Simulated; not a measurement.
## Nudged elastic band run: C4H10OSi

input.yaml

```yaml
crystal:
  periodic: [false, false, false]
  atoms:
    - { symbol: C, position_ang: [-1.291749, -0.924834, -1.005343] }
    - { symbol: C, position_ang: [-0.001296, -0.631518, -0.251246] }
    - { symbol: C, position_ang: [0.50827, -1.527108, 0.617214] }
    - { symbol: O, position_ang: [1.693772, -1.248113, 1.33505] }
    - { symbol: C, position_ang: [0.68421, 0.706977, -0.497812] }
    - { symbol: Si, position_ang: [-0.099864, 2.127879, 0.460506] }
    - { symbol: H, position_ang: [-1.687393, -1.911877, -0.738506] }
    - { symbol: H, position_ang: [-1.122812, -0.901542, -2.092342] }
    - { symbol: H, position_ang: [-2.062333, -0.172027, -0.780944] }
    - { symbol: H, position_ang: [0.017244, -2.493697, 0.802476] }
    - { symbol: H, position_ang: [1.862499, -2.117546, 1.835593] }
    - { symbol: H, position_ang: [1.738033, 0.618983, -0.2047] }
    - { symbol: H, position_ang: [0.657384, 0.937599, -1.571563] }
    - { symbol: H, position_ang: [-1.484883, 2.280391, 0.088533] }
    - { symbol: H, position_ang: [-0.025236, 1.872839, 1.877454] }
    - { symbol: H, position_ang: [0.591455, 3.360894, 0.17003] }
basis:
  gaussian: { orbitals: STO-3G }
hamiltonian:
  xc: r2scanh
  dispersion: d4
neb:
  order_check: false
  images: 7
  f_tol: 0.05
  max_iterations: 38
  spring: 50.0
  final_atoms:
    - { symbol: C, position_ang: [-1.23163918, -0.94148295, -0.68059531] }
    - { symbol: C, position_ang: [-0.11513253, -0.72150788, 0.3834559] }
    - { symbol: C, position_ang: [0.70304538, -2.08039948, 0.44228654] }
    - { symbol: O, position_ang: [1.97268731, -1.70798489, 0.09472904] }
    - { symbol: C, position_ang: [0.69317183, 0.58483207, 0.13148699] }
    - { symbol: Si, position_ang: [-0.32583877, 2.16155837, 0.22671429] }
    - { symbol: H, position_ang: [-1.73775176, -1.89838281, -0.50500708] }
    - { symbol: H, position_ang: [-0.80332299, -0.9549595, -1.69073258] }
    - { symbol: H, position_ang: [-1.97706454, -0.13818365, -0.6347417] }
    - { symbol: H, position_ang: [-0.61719075, -0.65765369, 1.36720226] }
    - { symbol: H, position_ang: [2.51369221, -2.57603929, 0.11820127] }
    - { symbol: H, position_ang: [1.50238652, 0.63704863, 0.87118507] }
    - { symbol: H, position_ang: [1.17845447, 0.51609723, -0.85019735] }
    - { symbol: H, position_ang: [-1.16798209, 2.30896797, -0.9343144] }
    - { symbol: H, position_ang: [-1.15961605, 2.13921601, 1.40344085] }
    - { symbol: H, position_ang: [0.54940193, 3.30617387, 0.3012862] }
  initial_path:
    images:
      - { positions_ang: [[-1.291749, -0.924834, -1.005343], [-0.001296, -0.631518, -0.251246], [0.50827, -1.527108, 0.617214], [1.693772, -1.248113, 1.33505], [0.68421, 0.706977, -0.497812], [-0.099864, 2.127879, 0.460506], [-1.687393, -1.911877, -0.738506], [-1.122812, -0.901542, -2.092342], [-2.062333, -0.172027, -0.780944], [0.017244, -2.493697, 0.802476], [1.862499, -2.117546, 1.835593], [1.738033, 0.618983, -0.2047], [0.657384, 0.937599, -1.571563], [-1.484883, 2.280391, 0.088533], [-0.025236, 1.872839, 1.877454], [0.591455, 3.360894, 0.17003]] }
      - { positions_ang: [[-1.25641647, -0.96714777, -1.00512808], [0.01129531, -0.65603504, -0.25034787], [0.52727469, -1.55399806, 0.60006696], [1.72848039, -1.28065995, 1.3182462], [0.6779367, 0.68991728, -0.49752778], [-0.09706043, 2.11290507, 0.47141681], [-1.6446173, -1.95171811, -0.75987873], [-1.08831137, -0.90986978, -2.09359659], [-2.04918131, -0.21859544, -0.75843831], [-0.16828509, -2.19008787, 0.78689694], [1.88788757, -2.13575567, 1.82864718], [1.74154538, 0.62221435, -0.21560348], [0.62700301, 0.93027795, -1.56914644], [-1.50297779, 2.26368571, 0.1150794], [-0.00909948, 1.86022878, 1.90175019], [0.5918272, 3.36193855, 0.17196361]] }
      - { positions_ang: [[-1.22108395, -1.00946154, -1.00491317], [0.02388661, -0.68055208, -0.24944973], [0.54627938, -1.58088812, 0.58291993], [1.76318878, -1.31320691, 1.30144239], [0.67166339, 0.67285756, -0.49724356], [-0.09425686, 2.09793113, 0.48232762], [-1.6018416, -1.99155921, -0.78125146], [-1.05381075, -0.91819755, -2.09485118], [-2.03602963, -0.26516389, -0.73593263], [-0.35381417, -1.88647874, 0.77131788], [1.91327614, -2.15396534, 1.82170136], [1.74505776, 0.6254457, -0.22650696], [0.59662202, 0.92295691, -1.56672988], [-1.52107258, 2.24698042, 0.14162579], [0.00703704, 1.84761856, 1.92604638], [0.59219941, 3.3629831, 0.17389722]] }
      - { positions_ang: [[-1.18575142, -1.05177531, -1.00469825], [0.03647792, -0.70506912, -0.2485516], [0.56528408, -1.60777818, 0.56577289], [1.79789717, -1.34575386, 1.28463859], [0.66539009, 0.65579784, -0.49695935], [-0.0914533, 2.0829572, 0.49323843], [-1.5590659, -2.03140032, -0.8026242], [-1.01931012, -0.92652533, -2.09610576], [-2.02287794, -0.31173233, -0.71342694], [-0.53934326, -1.58286961, 0.75573881], [1.93866471, -2.17217502, 1.81475555], [1.74857014, 0.62867705, -0.23741044], [0.56624103, 0.91563586, -1.56431332], [-1.53916737, 2.23027513, 0.16817219], [0.02317356, 1.83500835, 1.95034257], [0.59257161, 3.36402764, 0.17583083]] }
      - { positions_ang: [[-1.1504189, -1.09408908, -1.00448333], [0.04906923, -0.72958616, -0.24765347], [0.58428877, -1.63466824, 0.54862585], [1.83260556, -1.37830082, 1.26783478], [0.65911678, 0.63873812, -0.49667513], [-0.08864973, 2.06798327, 0.50414924], [-1.51629019, -2.07124142, -0.82399693], [-0.9848095, -0.93485311, -2.09736035], [-2.00972626, -0.35830078, -0.69092126], [-0.72487234, -1.27926048, 0.74015975], [1.96405327, -2.19038469, 1.80780973], [1.75208252, 0.6319084, -0.24831392], [0.53586005, 0.90831481, -1.56189675], [-1.55726216, 2.21356984, 0.19471859], [0.03931008, 1.82239813, 1.97463876], [0.59294381, 3.36507219, 0.17776444]] }
      - { positions_ang: [[-1.17072397, -1.05593755, -0.92351133], [0.00801879, -0.72756659, -0.08987613], [0.61397792, -1.74610105, 0.52204102], [1.867626, -1.46072183, 0.97455835], [0.66763055, 0.62526161, -0.3396346], [-0.14794699, 2.09137704, 0.4347905], [-1.57165559, -2.02802677, -0.74424947], [-0.93943787, -0.93987971, -1.99570341], [-2.00156083, -0.3032715, -0.67687637], [-0.69795194, -1.12385878, 0.89692038], [2.10146301, -2.28679834, 1.38540761], [1.68965852, 0.63319346, 0.03156083], [0.69650865, 0.81026042, -1.3839719], [-1.45994214, 2.23741937, -0.08753966], [-0.26042145, 1.9016026, 1.83183929], [0.58205834, 3.35034761, 0.20864488]] }
      - { positions_ang: [[-1.19102904, -1.01778601, -0.84253932], [-0.03303165, -0.72554702, 0.06790121], [0.64366708, -1.85753386, 0.4954562], [1.90264644, -1.54314285, 0.68128191], [0.67614431, 0.61178509, -0.18259407], [-0.20724425, 2.11477082, 0.36543177], [-1.62702098, -1.98481212, -0.664502], [-0.89406625, -0.94490631, -1.89404647], [-1.9933954, -0.24824222, -0.66283148], [-0.67103155, -0.96845709, 1.05368101], [2.23887274, -2.38321199, 0.9630055], [1.62723452, 0.63447852, 0.31143558], [0.85715726, 0.71220602, -1.20604705], [-1.36262212, 2.2612689, -0.36979791], [-0.56015298, 1.98080707, 1.68903981], [0.57117287, 3.33562303, 0.23952532]] }
      - { positions_ang: [[-1.21133411, -0.97963448, -0.76156731], [-0.07408209, -0.72352745, 0.22567856], [0.67335623, -1.96896667, 0.46887137], [1.93766687, -1.62556387, 0.38800548], [0.68465807, 0.59830858, -0.02555354], [-0.26654151, 2.13816459, 0.29607303], [-1.68238637, -1.94159746, -0.58475454], [-0.84869462, -0.9499329, -1.79238952], [-1.98522997, -0.19321293, -0.64878659], [-0.64411115, -0.81305539, 1.21044163], [2.37628247, -2.47962564, 0.54060338], [1.56481052, 0.63576357, 0.59131032], [1.01780587, 0.61415163, -1.0281222], [-1.2653021, 2.28511844, -0.65205616], [-0.85988452, 2.06001154, 1.54624033], [0.5602874, 3.32089845, 0.27040576]] }
      - { positions_ang: [[-1.23163918, -0.94148295, -0.68059531], [-0.11513253, -0.72150788, 0.3834559], [0.70304538, -2.08039948, 0.44228654], [1.97268731, -1.70798489, 0.09472904], [0.69317183, 0.58483207, 0.13148699], [-0.32583877, 2.16155837, 0.22671429], [-1.73775176, -1.89838281, -0.50500708], [-0.80332299, -0.9549595, -1.69073258], [-1.97706454, -0.13818365, -0.6347417], [-0.61719075, -0.65765369, 1.36720226], [2.51369221, -2.57603929, 0.11820127], [1.50238652, 0.63704863, 0.87118507], [1.17845447, 0.51609723, -0.85019735], [-1.16798209, 2.30896797, -0.9343144], [-1.15961605, 2.13921601, 1.40344085], [0.54940193, 3.30617387, 0.3012862]] }
```

Run as:

```bash
$ dft run input.yaml --threads 1 --pin off --max-ram 2048MiB --backend cpu --events-out ev --progress --plain --runs-dir out
```

Output, in part (warnings, iteration lines, the closing report on the highest movable image, with atoms numbered from 0):

```
NEB end point (image 0): max|allowed force component| = 1.541e-2 eV/Å (the criterion of neb.relax_end_points is 1.000e-2)
NEB end point (image 8): max|allowed force component| = 3.644e-3 eV/Å (the criterion of neb.relax_end_points is 1.000e-2)
NEB iter   1: max|band force component| = 1.060e1 eV/Å  barrier→ = 5.1682 eV  barrier← = 3.2640 eV  Δτ_max = 0.2000 Å  (202 SCF iters)
NEB iter   2: max|band force component| = 9.455e0 eV/Å  barrier→ = 4.6980 eV  barrier← = 2.7937 eV  Δτ_max = 0.1974 Å  (189 SCF iters)
NEB iter   3: max|band force component| = 1.157e1 eV/Å  barrier→ = 4.2333 eV  barrier← = 2.3291 eV  Δτ_max = 0.1966 Å  (197 SCF iters)
NEB iter   4: max|band force component| = 7.363e0 eV/Å  barrier→ = 3.7097 eV  barrier← = 1.8055 eV  Δτ_max = 0.2000 Å  (192 SCF iters)
NEB iter   5: max|band force component| = 2.007e0 eV/Å  barrier→ = 3.3147 eV  barrier← = 1.4104 eV  Δτ_max = 0.1994 Å  (186 SCF iters)
NEB iter   6: max|band force component| = 1.257e0 eV/Å  barrier→ = 3.0463 eV  barrier← = 1.1420 eV  Δτ_max = 0.1996 Å  (190 SCF iters)
NEB iter   7: max|band force component| = 6.685e-1 eV/Å  barrier→ = 3.0411 eV  barrier← = 1.1368 eV  Δτ_max = 0.1950 Å  (180 SCF iters)
NEB iter   8: max|band force component| = 5.042e-1 eV/Å  barrier→ = 3.3485 eV  barrier← = 1.4443 eV  Δτ_max = 0.2000 Å  (180 SCF iters)
NEB iter   9: max|band force component| = 1.050e0 eV/Å  barrier→ = 3.7557 eV  barrier← = 1.8514 eV  CI = image 3  Δτ_max = 0.1994 Å  (181 SCF iters)
NEB iter  10: max|band force component| = 1.240e0 eV/Å  barrier→ = 3.6136 eV  barrier← = 1.7093 eV  CI = image 3  Δτ_max = 0.2000 Å  (180 SCF iters)
NEB iter  11: max|band force component| = 1.408e0 eV/Å  barrier→ = 3.3850 eV  barrier← = 1.4808 eV  CI = image 3  Δτ_max = 0.2000 Å  (180 SCF iters)
NEB iter  12: max|band force component| = 1.648e0 eV/Å  barrier→ = 3.4195 eV  barrier← = 1.5152 eV  CI = image 3  Δτ_max = 0.2000 Å  (183 SCF iters)
NEB iter  13: max|band force component| = 2.036e0 eV/Å  barrier→ = 3.6681 eV  barrier← = 1.7639 eV  CI = image 3  Δτ_max = 0.0994 Å  (188 SCF iters)
NEB iter  14: max|band force component| = 9.537e-1 eV/Å  barrier→ = 3.5554 eV  barrier← = 1.6512 eV  CI = image 3  Δτ_max = 0.1181 Å  (183 SCF iters)
NEB iter  15: max|band force component| = 3.069e-1 eV/Å  barrier→ = 3.5118 eV  barrier← = 1.6076 eV  CI = image 3  Δτ_max = 0.0359 Å  (184 SCF iters)
NEB iter  16: max|band force component| = 1.075e-1 eV/Å  barrier→ = 3.5056 eV  barrier← = 1.6014 eV  CI = image 3  Δτ_max = 0.0393 Å  (182 SCF iters)
NEB iter  17: max|band force component| = 5.279e-2 eV/Å  barrier→ = 3.5046 eV  barrier← = 1.6003 eV  CI = image 3  Δτ_max = 0.0205 Å  (186 SCF iters)
NEB iter  18: max|band force component| = 2.924e-2 eV/Å  barrier→ = 3.5042 eV  barrier← = 1.6000 eV  CI = image 3  Δτ_max = 0.0000 Å  (326 SCF iters)
Total energy: -14057.04480303 eV, -516.5868683042 hartree
Atom 0 at    -1.270331    -0.999387    -0.957374 Å, force     0.003397    -0.005563    -0.002976 eV/Å
Atom 1 at     0.013268    -0.708630    -0.166902 Å, force     0.005033    -0.021335     0.016720 eV/Å
Atom 2 at     0.642381    -1.844699     0.509181 Å, force    -0.021935     0.024352    -0.004511 eV/Å
Atom 3 at     1.874600    -1.401850     1.034467 Å, force     0.011351     0.003892     0.001493 eV/Å
Atom 4 at     0.676748     0.654175    -0.411895 Å, force    -0.002382     0.008244     0.000932 eV/Å
Atom 5 at    -0.190275     2.090858     0.439666 Å, force     0.002049     0.001002    -0.005269 eV/Å
Atom 6 at    -1.683767    -1.968885    -0.655304 Å, force    -0.004233     0.001996    -0.002799 eV/Å
Atom 7 at    -1.033802    -1.041317    -2.029996 Å, force    -0.002709     0.002711     0.001462 eV/Å
Atom 8 at    -2.027279    -0.216657    -0.812181 Å, force     0.001455     0.001180     0.003360 eV/Å
Atom 9 at    -0.370905    -1.205800     1.069459 Å, force     0.005677    -0.010300    -0.010249 eV/Å
Atom 10 at     2.174111    -2.200223     1.590609 Å, force    -0.003477    -0.000169    -0.000684 eV/Å
Atom 11 at     1.713651     0.585176    -0.059731 Å, force    -0.000177    -0.004636     0.001958 eV/Å
Atom 12 at     0.702966     0.837401    -1.494711 Å, force     0.006191     0.003366     0.001066 eV/Å
Atom 13 at    -1.493633     2.304849    -0.139211 Å, force    -0.000197    -0.004748     0.001936 eV/Å
Atom 14 at    -0.344341     1.800828     1.843665 Å, force     0.004163     0.001372     0.000799 eV/Å
Atom 15 at     0.593909     3.291463     0.284659 Å, force    -0.004205    -0.001363    -0.003240 eV/Å
Dipole moment:    -0.063120     0.200511     0.048004 e Å
```

The forces met the threshold. Neighbouring images differ by up to 2.1 eV, so the band resolves the path poorly. Another band between the same ends (7 images) ends at a top of the same energy, where a vibrational analysis finds 1 clearly imaginary mode. The orbitals stay closed-shell, which can raise the energy where a bond breaks towards radicals; this wasn't checked here. Limits of this set-up: minimal basis.

Final band (atoms are numbered from 1 in the order of the input):

```json
{"image": "0", "path coordinate (Å)": "0.00", "energy (kJ/mol)": "0.0", "C3–H10 (Å)": "1.10", "C2–H10 (Å)": "2.14"}
{"image": "1", "path coordinate (Å)": "0.66", "energy (kJ/mol)": "13.4", "C3–H10 (Å)": "1.09", "C2–H10 (Å)": "2.11"}
{"image": "2", "path coordinate (Å)": "1.32", "energy (kJ/mol)": "137.9", "C3–H10 (Å)": "1.09", "C2–H10 (Å)": "1.88"}
{"image": "3", "path coordinate (Å)": "1.99", "energy (kJ/mol)": "338.1", "C3–H10 (Å)": "1.32", "C2–H10 (Å)": "1.39"}
{"image": "4", "path coordinate (Å)": "2.70", "energy (kJ/mol)": "204.1", "C3–H10 (Å)": "1.99", "C2–H10 (Å)": "1.11"}
{"image": "5", "path coordinate (Å)": "3.41", "energy (kJ/mol)": "189.4", "C3–H10 (Å)": "2.13", "C2–H10 (Å)": "1.11"}
{"image": "6", "path coordinate (Å)": "4.12", "energy (kJ/mol)": "186.2", "C3–H10 (Å)": "2.12", "C2–H10 (Å)": "1.11"}
{"image": "7", "path coordinate (Å)": "4.84", "energy (kJ/mol)": "184.4", "C3–H10 (Å)": "2.14", "C2–H10 (Å)": "1.11"}
{"image": "8", "path coordinate (Å)": "5.55", "energy (kJ/mol)": "183.7", "C3–H10 (Å)": "2.15", "C2–H10 (Å)": "1.11"}
```

Time of the run: 8.6 min on 1 thread of Intel(R) Xeon(R) Platinum 8488C (Sapphire Rapids), with other jobs on the host, peak memory 0.17 GiB.
